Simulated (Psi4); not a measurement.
Psi4 was given this input:
```
memory 2 GB

molecule mol {
-1 1
  C     0.000000    0.198748   -0.787253
  Si    0.000000    0.198748    1.092916
  H     0.000000   -0.821014   -1.179150
  H    -0.883140    0.708629   -1.179150
  H     0.883140    0.708629   -1.179150
  H    -1.204844   -0.496869    1.615895
  H     1.204844   -0.496869    1.615895
}

set basis cc-pvdz
set reference rhf

energy('ccsd(t)')
print_variables()
```

Question: What is the computed total energy (CCSD(T)/cc-pVDZ run with Psi4 1.11)?

Answer: -329.9606 Eh

Question: Predict the number of basis functions from CCSD(T)/cc-pVDZ.

Answer: 57

Question: Estimate the MP2 correlation energy that CCSD(T)/cc-pVDZ returns for this input.

Answer: -0.2739 Eh

A gas-phase anion may not be bound at this level; its values then depend on the basis.
